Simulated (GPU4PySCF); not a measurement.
Al2(mu-NH2)2(OMe)4 (C₄H₁₆Al₂N₂O₄), SMILES C[O][Al]([NH2])[O]C.C[O][Al]([NH2])[O]C (of the two monomers; the molecule is their bridged dimer), neutral, multiplicity 1.

The structure is a stationary point at B3LYP-D3(BJ)/def2-TZVP. The isomer is the one that the SMILES or the coordinates give; other isomers of the formula were not compared. Other conformers were not sampled.

Two levels are set side by side: TDA-PBE/def2-SVPD (GPU4PySCF) and TDA-LC-ωPBE/def2-SVPD (GPU4PySCF). Vertical, same geometry. The lowest singlet is HOMO→LUMO 100 % with PBE and HOMO→LUMO 57 %, HOMO−1→LUMO+1 14 % with the other functional; states are paired by order. Differences are taken from unrounded values.

```
quantity                              TDA-LC-ωPBE  TDA-PBE  TDA-PBE minus TDA-LC-ωPBE
------------------------------------  -----------  -------  -------------------------
lowest singlet excitation (eV)               7.29     4.92                      -2.37
lowest triplet excitation (TDA) (eV)         7.07     4.87                      -2.20
```

Functionals without exact exchange tend to place singlet excitations lower, as here. Differences between two approximate levels are no errors against the true value.
